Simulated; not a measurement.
Reactions of CH5FSeSi, SMILES `C[SiH](F)[SeH]`.

Calculated with an electronic-structure code (gas phase, PBE0-D4/def2-TZVP geometries, no zero-point term in ΔE). CCSD(T)/CBS adds triple-zeta CCSD(T) − MP2 to the extrapolated MP2 energy (def2 sets, frozen cores). This one scheme is used for every species. No spin–orbit coupling; open shells (•) take unrestricted orbitals. For Ga, Ge, Se outer-core shells are correlated without core-valence functions, which leaves a few kJ/mol of doubt a bond. Scalar relativity is left out up to krypton. Each species was taken in one conformer, which may not be the lowest. Close contacts that the SMILES don't draw, and that count in the energies: Se···Al 2.74 Å in `[OH][Al]([F])[CH2][SeH]`.

(1) Order these by ΔE at CCSD(T)/CBS, lowest first. (Estimate.)
A. `C[SiH](F)[SeH]` + `O[SiH](O)S` → `C[SiH](F)S[SiH](O)O` + H₂Se
B. `C[SiH](F)[SeH]` + `F[C](F)F`• → `C[Si](F)[SeH]`• + `FC(F)F`
C. `C[SiH](F)[SeH]` + `O=C1CCCN1` → `CN1CCCC1=O` + `F[SiH2][SeH]`
D. `C[SiH](F)[SeH]` + `[Cl][GeH]([Cl])[Cl]` → `[Cl][Ge]([Cl])([Cl])[SeH]` + `C[SiH2]F`
E. `C[SiH](F)[SeH]` + `[NH2][GaH2]` → `[NH2][GaH][SeH]` + `C[SiH2]F`
F. `C[SiH](F)[SeH]` + `[CH3][Al]([OH])[F]` → `[OH][Al]([F])[CH2][SeH]` + `C[SiH2]F`
G. `C[SiH](F)[SeH]` + `C#[C][GeH2][CH3]` → `[CH3][GeH2][C]#C[SiH](C)F` + H₂Se
H. `C[SiH](F)[SeH]` + `FC1C[SiH2]1` → `FC1([SeH])C[SiH2]1` + `C[SiH2]F`

Largest T1 diagnostic: 0.014, for `F[C](F)F`•.

Results:

(1) B (-16.0 kcal/mol), E (-9.1 kcal/mol), A (-3.4 kcal/mol), D (+3.0 kcal/mol), G (+6.0 kcal/mol), C (+15.1 kcal/mol), H (+23.9 kcal/mol), F (+27.3 kcal/mol).

Wall-clock times of runs on species here (3 to 16 atoms): PBE0-D4/def2-TZVP relaxation (21 runs), 2.3 to 82 s each on 2 to 4 threads, plus one NVIDIA H100 GPU for 4 of the runs; PBE0-D4/def2-TZVP vibrational analysis (20 runs), 4.5 s to 5.2 min each on 2 to 4 threads, plus one NVIDIA H100 GPU for 3 of the runs. They ran on various AMD EPYC and Arm Neoverse processors (where recorded). Some hosts and some GPUs were shared, and the program was a development build.
